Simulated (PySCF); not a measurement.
Isomers of C2H4BN. All species are isolated molecules in the gas phase. One relaxed conformer stands for each flexible species; it need not be the lowest. Strings in code marks are SMILES.

The S1–T1 gap (TDA) from two functionals at the same geometries (CAM-B3LYP-D3(BJ)/def2-TZVP), both in PySCF: PBE-D3(BJ)/def2-TZVP and CAM-B3LYP-D3(BJ)/def2-TZVP. Excitations are Tamm–Dancoff values on a coarser integration grid. The basis has no diffuse functions, so Rydberg states are missing or too high.

| species | PBE-D3(BJ)/def2-TZVP (eV) | CAM-B3LYP-D3(BJ)/def2-TZVP (eV) |
|---|---|---|
| `BN=C=C` | 1.35 | 0.90 |
| `C(/C=N\[H])=B` | 0.41 | 0.38 |
| `CBC#N` | 0.40 | 0.43 |
| `NC1=CB1` | 1.12 | 1.28 |
| `BC#CN` | 0.91 | 0.96 |
| `C(N=B)=C` | 1.83 | 2.25 |

Over these rows, drawn at random from the members with no instability flagged (it was tested for open shells, ions and some series alone), PBE minus CAM-B3LYP-D3(BJ): mean -0.03 eV, from -0.42 eV to +0.45 eV.
